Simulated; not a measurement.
CH9BOSi2 can be A, `COB[SiH2][SiH3]`, or B, `[SiH3]BOC[SiH3]`.

Gas-phase electronic energies from the program, PBE0-D4/def2-TZVP geometries. CCSD(T)/CBS is the MP2 limit (def2-TZVPP, def2-QZVPP) plus CCSD(T) − MP2 in def2-TZVPP, frozen cores. Functionals use def2-TZVPP. B3LYP here is the variant with VWN-RPA as its local correlation; programs differ in this. One conformer a species, not always the lowest.

A:

Z-matrix (Å, degrees):
```
C
O 1 1.416
H 1 1.093 2 111.1
H 1 1.091 2 108.7 3 -120.8
H 1 1.091 2 108.7 3 120.9
B 2 1.340 1 122.6 3 0.4
Si 6 2.021 2 118.6 1 177.4
H 6 1.208 2 119.1 1 -0.1
Si 7 2.344 6 108.4 2 -98.0
H 7 1.491 6 113.2 2 22.2
H 7 1.492 6 111.1 2 144.3
H 9 1.488 7 111.6 6 -179.5
H 9 1.489 7 110.3 6 60.1
H 9 1.489 7 110.3 6 -59.1
```

B:

Z-matrix (Å, degrees):
```
Si
B 1 2.024
H 1 1.488 2 113.3
H 1 1.491 2 110.0 3 -121.5
H 1 1.492 2 109.7 3 121.2
O 2 1.339 1 119.3 3 -3.2
H 2 1.209 1 121.4 3 177.0
C 6 1.426 2 123.9 1 -179.7
Si 8 1.900 6 118.8 2 -2.3
H 8 1.095 6 107.4 2 121.2
H 8 1.095 6 107.2 2 -125.3
H 9 1.484 8 112.4 6 -61.2
H 9 1.489 8 103.5 6 -178.6
H 9 1.484 8 112.8 6 64.0
```

(1) Which is lower in electronic energy at CCSD(T)/CBS, and by how much? (An estimate is asked.)

(2) Give E(B) − E(A) in kcal/mol with B3LYP-D4, ωB97M-V, CCSD/def2-TZVPP, PBE0-D4, HF/def2-TZVPP, r2SCAN-D4, PBE-D4. (An estimate is asked.)

Largest T1 diagnostic: 0.015.

Results:

(1) The calculation gave: A, by 7.6 kcal/mol.

(2) Computed: B3LYP-D4 7.7, ωB97M-V 6.2, CCSD/def2-TZVPP 7.6, PBE0-D4 9.4, HF/def2-TZVPP 7.7, r2SCAN-D4 8.7, PBE-D4 9.6. None reverses the order clearly.

Wall-clock times of runs on species here (14 atoms): PBE-D4/def2-TZVPP single point (2 runs), 3 to 4 s each; PBE0-D4/def2-TZVPP single point (2 runs), 4.1 to 4.7 s each; B3LYP-D4/def2-TZVPP single point (2 runs), 6.5 to 7.5 s each; wB97M-V/def2-TZVPP single point (2 runs), 16 to 18 s each; MP2/def2-QZVPP single point (2 runs), 33 to 46 s each; CCSD(T)/def2-TZVPP single point (2 runs), 16 to 18 min each. They ran on 4 threads of Arm Neoverse V1 or Arm Neoverse V2. The hosts were shared, and the program was a development build.
